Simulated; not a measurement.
The nobelium ion No2+, configuration [Rn] 5f13.5 6d0.5 (fractional occupations, a model configuration).

Method: Dirac Kohn-Sham, LDA (Slater exchange, Perdew-Wang correlation), spin-unpolarised, spherical densities, point nucleus; open shells are shared between the two j in proportion to 2j + 1; computed with a radial shooting solver on a logarithmic mesh with Libxc functionals.

Energy parts (Ry):
total: -73586.4553
kinetic: 96979.4560
electron-nucleus: -196339.9019
Hartree: 26905.1750
exchange-correlation: -1131.1845

Orbitals (lengths in bohr, moments of r in powers of bohr; <r^-3> diverges for s and p1/2; r(90%) holds 90 % of the orbital's charge):
orbital     occ.  eigenvalue (Ry)  <r^-3>      <r^2>  r(90%)
1s1/2          2        -11018.11       -  0.0001918  0.0217
2s1/2          2        -2144.322       -   0.002777  0.0763
2p1/2          2        -2073.244       -   0.001865  0.0654
2p3/2          4        -1596.018   51730   0.003021  0.0810
3s1/2          2        -558.9939       -    0.01811   0.186
3p1/2          2        -526.9364       -    0.01609   0.178
3p3/2          4        -414.0192   13430    0.02211   0.207
3d3/2          4        -365.8639    2417    0.01636   0.184
3d5/2          6        -344.5587    1738    0.01793   0.191
4s1/2          2        -151.2464       -    0.08234   0.387
4p1/2          2        -136.4407       -    0.08111   0.387
4p3/2          4        -105.4951    3750     0.1066   0.442
4d3/2          4        -82.79928   648.1     0.1032   0.442
4d5/2          6        -77.38606   451.3     0.1108   0.458
4f5/2          6        -47.44679   118.2    0.09908   0.448
4f7/2          8        -45.92481   109.0     0.1026   0.455
5s1/2          2        -35.97720       -     0.3324   0.768
5p1/2          2        -29.80882       -     0.3531   0.796
5p3/2          4        -21.60323   986.4     0.4654   0.915
5d3/2          4        -12.75927   147.2     0.5571    1.02
5d5/2          6        -11.55852   100.1     0.6029    1.06
6s1/2          2         -5.97614       -      1.614    1.71
6p1/2          2         -4.12648       -      2.008    1.93
6p3/2          4         -2.86822   137.8      2.955    2.35
5f5/2    5.78571         -1.81739   14.49      1.262    1.62
5f7/2    7.71429         -1.64077   12.83      1.368    1.70
6d3/2        0.2         -1.07493   8.681      6.984    3.75
6d5/2        0.3         -1.00718   5.522      7.803    3.96

The highest occupied level is 6d5/2 at -13.703 eV. Summed over all electrons, <r^2> = 53.33 bohr^2, which gives a Langevin (diamagnetic) susceptibility term of -42.2 x 10^-6 cm^3/mol. The density falls to 0.001 e/bohr^3 at r = 3.62 bohr.

Time and hardware: the calculation behind this took 0.26 s (wall time) on one thread (processor not recorded).
